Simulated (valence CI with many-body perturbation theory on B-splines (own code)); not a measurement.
## From CI to CI+MBPT in Cm XVI

Calculated by configuration interaction combined with many-body perturbation theory (CI+MBPT): three valence electrons over a frozen Dirac-Fock core [Xe] 4f14 5d10, a basis of 8 s, 8 p, 9 d, 9 f, 6 g, 3 h, 2 i functions for each j, with the one-electron correlation potential Σ1 (screened to all orders), the two-electron term Σ2, the three-electron term Σ3, Breit, model QED; selected single and double excitations, second order for the rest (own B-spline code, finite nucleus).

No measured spectrum was set against this ion. As an estimate, terms of the open shell hold to a few per cent of their energy, and close levels can change places; configurations with another count of f electrons can be misplaced by thousands of cm⁻¹. Core correlation moves these levels by up to 15000 cm⁻¹, and in measured spectra 5 to 20 % of such shifts remained as error; rates that hang on mixing are uncertain with them. The lowest computed level is not the ground level that NIST lists (2F°5/2, for many ions itself from theory).

Each rung adds one term. CI alone is the Dirac-Coulomb CI over the frozen core; QED comes last and gives the full result, which names the levels. Energies are above (6s^2 6p1/2) J=1/2 on the same rung, in cm⁻¹.

Levels are named by their leading jj configuration (3d3/2^4 stands for four electrons in 3d with j = 3/2), which in mixed levels can hold well under half, so a name can repeat and another be missing. Letters in brackets count levels of one name in rising energy.

| Level | CI alone | Σ1 | Σ2 | Σ3 | Breit | QED | Full |
| --- | --- | --- | --- | --- | --- | --- | --- |
| (5f5/2 6s^2) J=5/2 | 53116 | +1716 | -11839 | -92 | -3665 | -618 | 38619 |
| (5f7/2 6s^2) J=7/2 | 68736 | +2658 | -11548 | -112 | -4175 | -544 | 55016 |
| (6s^2 6p3/2) J=3/2 | 179177 | +3017 | +1049 | +30 | -1892 | +70 | 181450 |
| (6s 6p1/2^2) J=1/2 | 215880 | +920 | +2682 | -26 | +1042 | -1880 | 218618 |
| (5f5/2 6s 6p1/2) J=5/2 [a] | 238652 | +2451 | -4269 | -491 | -2502 | -2425 | 231414 |
| (5f5/2 6s 6p1/2) J=7/2 | 253061 | +2868 | -5919 | -158 | -2665 | -2410 | 244777 |
| (5f5/2 6s 6p1/2) J=3/2 | 257825 | +2650 | -7165 | +265 | -2652 | -2442 | 248481 |
| (5f5/2 6s 6p1/2) J=5/2 [b] | 261432 | +2714 | -7817 | -479 | -2652 | -2430 | 250769 |
| (5f7/2 6s 6p1/2) J=7/2 [a] | 260526 | +3143 | -5195 | -455 | -2958 | -2376 | 252686 |
| (5f7/2 6s 6p1/2) J=9/2 | 272238 | +3588 | -6484 | -82 | -3281 | -2390 | 263589 |
| (5f7/2 6s 6p1/2) J=7/2 [b] | 281902 | +3544 | -7525 | -909 | -3390 | -2463 | 271158 |
| (5f7/2 6s 6p1/2) J=5/2 | 279763 | +3454 | -6618 | +72 | -3044 | -2386 | 271242 |
| (5f5/2^2 6s) J=7/2 | 300029 | +4073 | -17769 | -74 | -5864 | -2888 | 277508 |
| (5f5/2^2 6s) J=9/2 | 304602 | +4239 | -17542 | +36 | -6148 | -2935 | 282253 |
| (5f5/2^2 6s) J=3/2 | 309684 | +4189 | -18253 | +21 | -5976 | -2930 | 286734 |
| (5f5/2^2 6s) J=5/2 | 312935 | +4354 | -17946 | +9.9 | -6100 | -2926 | 290327 |
| (5f5/2 5f7/2 6s) J=11/2 [a] | 314654 | +5029 | -17493 | +50 | -6617 | -2887 | 292737 |
| (5f5/2 5f7/2 6s) J=7/2 [a] | 319468 | +4985 | -17645 | +33 | -6483 | -2883 | 297474 |
| (5f5/2 5f7/2 6s) J=9/2 [a] | 320282 | +4838 | -16963 | +14 | -6374 | -2886 | 298911 |

The middle columns are the shifts that each term adds.

Q: How does the ionisation energy move along the ladder, and which term matters most?

A: CI alone 267.53, + Σ1 270.18, + Σ2 269.63, + Σ3 269.61, + Breit 269.22, + QED 269.21 eV. The largest step is Σ1, 2.65 eV. NIST lists 272 ± 14 eV (theoretical).

Timing: the run behind this took 4.9 min on one thread of AMD EPYC 7R43 (Zen 3). The host was shared, so the time is rough.
